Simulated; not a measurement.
Task: The mean radii <r> (bohr) of the occupied orbitals of an atom or ion are listed with their occupations. Calculated with a radial shooting solver on a logarithmic mesh with Libxc functionals: scalar-relativistic Kohn-Sham, BLYP, spin-polarised, spherical densities, finite nucleus; Fermi nuclear charge, rms radius of each element as measured or else 0.836 A^(1/3) + 0.57 fm.

| orbital | occ. | <r> |
|---|---|---|
| 1s down | 1 | 0.01181 |
| 1s up | 1 | 0.01181 |
| 2s up | 1 | 0.04950 |
| 2s down | 1 | 0.04950 |
| 2p up | 3 | 0.04750 |
| 2p down | 3 | 0.04750 |
| 3s up | 1 | 0.1281 |
| 3s down | 1 | 0.1281 |
| 3p up | 3 | 0.1346 |
| 3p down | 3 | 0.1346 |
| 3d up | 5 | 0.1231 |
| 3d down | 5 | 0.1231 |
| 4s up | 1 | 0.2748 |
| 4s down | 1 | 0.2748 |
| 4p up | 3 | 0.3003 |
| 4p down | 3 | 0.3003 |
| 4d up | 5 | 0.3102 |
| 4d down | 5 | 0.3102 |
| 4f up | 7 | 0.2995 |
| 4f down | 7 | 0.2995 |
| 5s up | 1 | 0.5560 |
| 5s down | 1 | 0.5558 |
| 5p up | 3 | 0.6320 |
| 5p down | 3 | 0.6318 |
| 5d up | 5 | 0.7294 |
| 5d down | 5 | 0.7293 |
| 6s up | 1 | 1.228 |
| 6s down | 1 | 1.230 |
| 6p up | 3 | 1.574 |
| 6p down | 3 | 1.579 |
| 5f up | 7 | 1.076 |
| 5f down | 6 | 1.082 |

Name the element and its charge. Open shells, if any, are filled with parallel spins first.

Result: Z = 101, mendelevium, charge +2: Md2+ in [Rn] 5f13. The 1s radius gives Z: for a bare nucleus <r> = (2 gamma + 1)/(2Z) with gamma = sqrt(1 - (Z/c)^2), 0.01164 bohr for Z = 101, and screening makes it slightly larger (0.01181 here). The occupations add up to 99, and the charge is Z minus that.

Timing: the calculation behind this took 0.31 s on one thread (processor not recorded).
